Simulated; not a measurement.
A set of 12 reactions (atomization), with CCSD(T)/CBS values in kJ/mol:

| reaction | ΔE |
| --- | --- |
| `CB1B[SiH2]1` → 2 B• + C• + 6 H• + Si• | 3432.3 |
| `Cl[CH]([GeH3])Br` → Br• + C• + Cl• + Ge• + 4 H• | 2265.8 |
| `C[Si](C)Cl`• → 2 C• + Cl• + 6 H• + Si• | 3574.1 |
| `[OH][In]([F])[F]` → 2 F• + H• + In• + O• | 1611.7 |
| `CC1OCCO1` → 4 C• + 8 H• + 2 O• | 5698.7 |
| `Br[CH]I`• → Br• + C• + H• + I• | 983.5 |
| `OC1(O)SS1` → C• + 2 H• + 2 O• + 2 S• | 2504.8 |
| `C[O][AlH][NH2]` → Al• + C• + 6 H• + N• + O• | 3572.2 |
| `B1N[SiH2][SiH2]1` → B• + 6 H• + N• + 2 Si• | 3322.9 |
| `C[C](=N)[AlH2]` → Al• + 2 C• + 6 H• + N• | 3500.2 |
| `NC1(O)SS1` → C• + 3 H• + N• + O• + 2 S• | 2790.9 |
| `O[Si]1(Cl)CO1` → C• + Cl• + 3 H• + 2 O• + Si• | 3133.2 |

Program: an electronic-structure code. Geometries: PBE0-D4/def2-TZVP. ΔE: electronic, gas phase. CBS: MP2 limit from def2 TZ/QZ plus the TZ coupled-cluster correction, frozen cores. Small cases extrapolate CCSD(T) itself. DFT in def2-TZVPP. B3LYP here is the variant with VWN-RPA as its local correlation; programs differ in this. Open shells (•) are unrestricted, without spin–orbit coupling. Spin–orbit coupling would lower the free atoms: a little for Al, B, C, Cl, F, O, S, Si; clearly for Br, Ge; strongly for I, In. def2 core potentials past Kr. Bonds to Br, Ge, I, In are less sure, by a few kJ/mol each and by 10 to 20 or more in all where they break to atoms, as the def2 sets lack core-valence functions. Scalar relativity is left out up to krypton. Each species was taken in one conformer, which may not be the lowest.

(1) Give the mean, mean absolute and largest difference (level minus CCSD(T)/CBS, kJ/mol) for: B3LYP-D4, r2SCAN0-D4, ωB97M-V, PBE0, r2SCANh, BHLYP, CAM-B3LYP, HF/def2-SVP, HF/def2-TZVPP, CCSD/def2-TZVPP, HF/def2-QZVPP, MP2/def2-QZVPP, SCS-MP2/def2-QZVPP, MP2/CBS(def2). (Estimate.)

The largest T1 diagnostic in the set is 0.018, for Al• (customary mark 0.045).

CCSD(T)/CBS is a level of theory with its own doubt, and the functionals carry their triple-zeta basis error, so these figures describe this set and don't rank the functionals.

Results:

(1) The program gave:
```
             level    mean  mean absolute  largest
          B3LYP-D4   -12.1           23.5    -66.9
        r2SCAN0-D4   -47.3           52.5   -108.4
           ωB97M-V     6.4           20.5     33.5
              PBE0   -11.2           26.3    -77.6
           r2SCANh   -16.1           27.1    -62.3
             BHLYP  -140.6          140.6   -221.5
         CAM-B3LYP   -15.4           23.9    -55.1
       HF/def2-SVP  -911.5          911.5  -1519.9
     HF/def2-TZVPP  -912.7          912.7  -1595.5
   CCSD/def2-TZVPP  -147.6          147.6   -226.2
     HF/def2-QZVPP  -907.5          907.5  -1589.7
    MP2/def2-QZVPP    27.4           31.5     75.8
SCS-MP2/def2-QZVPP     8.4           14.9     27.4
     MP2/CBS(def2)    64.6           64.6    121.0
```

Wall-clock times of runs on species here (4 to 14 atoms): PBE0-D4/def2-TZVPP single point (12 runs), 1.2 to 6.5 s each on 2 to 4 threads, plus one NVIDIA H100 GPU for one of the runs; B3LYP-D4/def2-TZVPP single point (12 runs), 1.6 to 8.5 s each on 2 to 4 threads, plus one NVIDIA H100 GPU for one of the runs; B97M-V/def2-TZVPP single point (12 runs), 3.3 to 17 s each on 2 to 4 threads, plus one NVIDIA H100 GPU for one of the runs; MP2/def2-QZVPP single point (11 runs), 4.5 to 39 s each on 2 to 4 threads, plus one NVIDIA H100 GPU for one of the runs; CCSD(T)/def2-QZVPP single point, 30 s on one NVIDIA H100 GPU, with 2 threads; PBE0-D4/def2-TZVP vibrational analysis (11 runs), 32 s to 3.4 min each on 2 to 4 threads, plus one NVIDIA H100 GPU for one of the runs. They ran on various AMD EPYC, Arm Neoverse and Intel Xeon processors (where recorded). Some hosts and some GPUs were shared, and the program was a development build.
